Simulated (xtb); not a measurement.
Titanium(IV) methoxide, Ti(OCH$_{3}$)$_{4}$, in an excited quintet state, at a GFN2-xTB geometry of the triplet (such geometries of metal compounds can be far from the true shape) (the ground state is a closed-shell singlet, so the energy, dipole moment and charges here are not those of the ordinary molecule).

The xtb input:
```
$ xtb mol.xyz --gfn 2 --chrg 0 --uhf 4 --json

# file mol.xyz
21

Ti     0.20428409     0.01719143     0.18943717
O     -1.57175937     0.20905870     0.43486864
C     -1.71222896     0.89942815     1.63310933
H     -0.90505706     1.65838599     1.73697637
H     -2.68926980     1.40893968     1.65796989
H     -1.64383368     0.20814387     2.49136806
O      0.91106053    -0.81005718    -1.30941650
C      0.09971377    -0.83738829    -2.42374965
H      0.29934767     0.04691736    -3.05934113
H      0.32335633    -1.72874078    -3.03387543
H     -0.97718831    -0.83599539    -2.14945761
O      0.70581010    -1.19491738     1.45638054
C      0.46012773    -2.44463085     0.95879222
H      0.83287232    -2.48166689    -0.09879669
H      1.01062645    -3.20725035     1.53532784
H     -0.62041800    -2.68550771     0.94558554
O      0.77138312     1.73121427     0.00232228
C      0.09178883     2.38925700    -1.00172632
H     -0.96831077     2.05667919    -1.04842929
H      0.12466019     3.47818711    -0.82992120
H      0.55060104     2.18131338    -1.98681744
```

Task: What is the computed total energy (GFN2-xTB (xtb))?

Result: -32.3710 Eh

Task: What is the computed dipole moment (GFN2-xTB)?

Result: 3.45 D

Task: Estimate the partial charges in atom order that GFN2-xTB returns for this input.

Result: Ti1 0.05, O2 -0.36, C3 0.07, H4 0.12, H5 0.05, H6 0.08, O7 -0.34, C8 0.07, H9 0.07, H10 0.06, H11 0.07, O12 -0.30, C13 0.07, H14 0.15, H15 0.07, H16 0.07, O17 -0.32, C18 0.07, H19 0.10, H20 0.06, H21 0.07
